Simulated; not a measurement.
A set of 12 reactions (substitution), with CCSD(T)/CBS values in kJ/mol:

```tsv
reaction	ΔE
`CC(N)(O)C=S` + `NB(O)Cl` → `NB(Cl)OC=S` + `CC(N)O`	40.9
`CCCBr` + HBr → `BrCCBr` + CH₄	3.9
`CO[SiH](F)[SiH3]` + `OCC=S` → `COCC=S` + `O[SiH](F)[SiH3]`	0.8
`C[O][Sn]([F])([O]C)[C](C)(C)C` + HI → `CC(C)(C)I` + `C[O][SnH]([F])[O]C`	22.0
`CC[Si]S` + `[OH][GaH][OH]` → `C[O][GaH][OH]` + `C[Si]S`	44.0
`CCO[SiH2]OC` + `SB(Cl)Cl` → `CSB(Cl)Cl` + `CO[SiH2]OC`	15.8
`NC(=O)CO` + `N[AsH2]` → `OCN[AsH2]` + `NC=O`	29.4
`BCC=O` + `B[NH][AlH2]` → `BC[N](B)[AlH2]` + `C=O`	80.4
`C=COCOC` + `O[SiH2]N[SiH](O)F` → `CN([SiH2]O)[SiH](O)F` + `C=COCO`	5.5
`[InH2][CH]1BO1` + H₂S → `SC1BO1` + `[InH3]`	27.7
`ClC1C=CC1` + HI → `IC1C=CC1` + HCl	-22.9
`CB(Cl)O[SiH3]` + `OC[SeH]` → `C[Se]CO` + `[SiH3]OBCl`	45.3
```

Gas-phase electronic energies from the program, PBE0-D4/def2-TZVP geometries. CCSD(T)/CBS is the MP2 limit (def2-TZVPP, def2-QZVPP) plus CCSD(T) − MP2 in def2-TZVPP, frozen cores. This one scheme is used for every species. Functionals use def2-TZVPP. B3LYP here is the variant with VWN-RPA as its local correlation; programs differ in this. def2 core potentials past Kr. For As, Br, Ga, I, In, Se, Sn outer-core shells are correlated without core-valence functions, which leaves a few kJ/mol of doubt a bond. Scalar relativity is left out up to krypton. Each species was taken in one conformer, which may not be the lowest.

(1) Give the mean, mean absolute and largest difference (level minus CCSD(T)/CBS, kJ/mol) for: r2SCAN-D4, B3LYP-D4, ωB97X-V, ωB97M-V, B2PLYP, r2SCAN, PBE0, B3LYP, MP2/def2-TZVPP, CCSD(T)/def2-TZVPP, SCS-MP2/def2-QZVPP, HF/CBS(def2), MP2/CBS(def2), CCSD/CBS(def2). (Estimate.)

The largest T1 diagnostic in the set is 0.016, for `[InH2][CH]1BO1` (customary mark 0.02).

CCSD(T)/CBS is a level of theory with its own doubt, and the functionals carry their triple-zeta basis error, so these figures describe this set and don't rank the functionals.

Results:

(1) The calculation gave: 
| level | mean | mean absolute | largest |
| --- | --- | --- | --- |
| r2SCAN-D4 | -0.2 | 5.0 | -11.1 |
| B3LYP-D4 | -1.9 | 4.9 | -14.6 |
| ωB97X-V | 0.0 | 4.2 | 12.1 |
| ωB97M-V | 0.5 | 3.6 | 10.5 |
| B2PLYP | -1.1 | 4.4 | -12.6 |
| r2SCAN | -0.3 | 5.7 | -12.0 |
| PBE0 | 0.1 | 5.3 | -12.3 |
| B3LYP | -1.1 | 7.1 | -21.2 |
| MP2/def2-TZVPP | -0.7 | 2.0 | -3.9 |
| CCSD(T)/def2-TZVPP | 0.1 | 1.7 | 4.0 |
| SCS-MP2/def2-QZVPP | -1.7 | 2.1 | -4.7 |
| HF/CBS(def2) | -0.2 | 9.8 | -19.7 |
| MP2/CBS(def2) | -0.8 | 3.1 | -7.2 |
| CCSD/CBS(def2) | 0.8 | 1.4 | 2.5 |

Wall times of runs on species here (2 to 25 atoms): PBE0-D4/def2-TZVPP single point (47 runs), 0.2 to 14 s each on 2 to 6 threads, plus one NVIDIA H100 GPU for 8 of the runs; wB97X-V/def2-TZVPP single point (47 runs), 0.45 to 17 s each on 2 to 6 threads, plus one NVIDIA H100 GPU for 8 of the runs; MP2/def2-QZVPP single point (35 runs), 3.2 to 41 s each on 2 to 6 threads, plus one NVIDIA H100 GPU for 9 of the runs; PBE0-D4/def2-TZVP vibrational analysis (34 runs), 1.5 s to 6.8 min each on 2 to 4 threads, plus one NVIDIA H100 GPU for 3 of the runs. They ran on various AMD EPYC, Arm Neoverse and Intel Xeon processors (where recorded). Some hosts and some GPUs were shared, and the program was a development build.
